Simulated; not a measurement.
`F[SiH](Cl)I` + `FC(F)F` → `F[SiH](Cl)C(F)(F)F` + HI  (formal exchange of groups at the Si–I bond)

Computed with an electronic-structure code on PBE0-D4/def2-TZVP structures; ΔE is electronic, products minus reactants. CBS: MP2 limit from def2 TZ/QZ plus the TZ coupled-cluster correction, frozen cores. This one scheme is used for every species. Functionals use def2-TZVPP. HSE06 is defined as in plane-wave codes. Elements past krypton have def2 core potentials. For I outer-core shells are correlated without core-valence functions, which leaves a few kJ/mol of doubt a bond.

| level | ΔE (kJ/mol) |
| --- | --- |
| PBE0-D4 | 123.9 |
| HSE06-D4 | 124.5 |
| B2PLYP | 120.6 |
| PBE | 116.9 |
| BHLYP | 122.2 |
| LC-ωPBE | 117.7 |
| HF/def2-SVP | 125.3 |
| SCS-MP2/def2-TZVPP | 125.3 |

(1) What does CCSD(T)/CBS give? (Estimate.)

Largest T1 diagnostic among the species: 0.012.

Answers

(1) The calculation gave: +124.5 kJ/mol. The listed levels differ from it by -0.6, 0.0, -3.9, -7.6, -2.3, -6.8, 0.8, 0.8 kJ/mol.

From BLYP to BHLYP (50 % exact exchange), in def2-TZVPP and without D4, ΔE moves by +12.4 kJ/mol. Leaving LDA and LC-ωPBE aside and taking each functional with its dispersion term where it has one, the values, not all of them listed here, spread over 21.6 kJ/mol, from BLYP-D4 to PBE-QIDH. LDA lies −5.0 kJ/mol from PBE without D4. At CCSD(T), def2-SVP lies −14.1 kJ/mol from the extrapolated value and def2-TZVPP −6.7 kJ/mol.

CCSD(T)/CBS has its own doubt, a few kJ/mol and more with outer-core shells, so smaller differences from it don't rank the levels.

Wall-clock times of runs on species here (2 to 8 atoms): LC-wPBE/def2-TZVPP single point, 0.7 s on 4 threads; CCSD(T)/def2-SVP single point (4 runs), 0.35 to 11 s each on 2 to 4 threads; PBE0-D4/def2-TZVP relaxation (4 runs), 2 to 44 s each on 2 to 4 threads; PBE0-D4/def2-TZVP vibrational analysis (4 runs), 3.6 s to 2.7 min each on 2 to 4 threads. The processor was Arm Neoverse V2 (where recorded). Some hosts were shared, and the program was a development build.
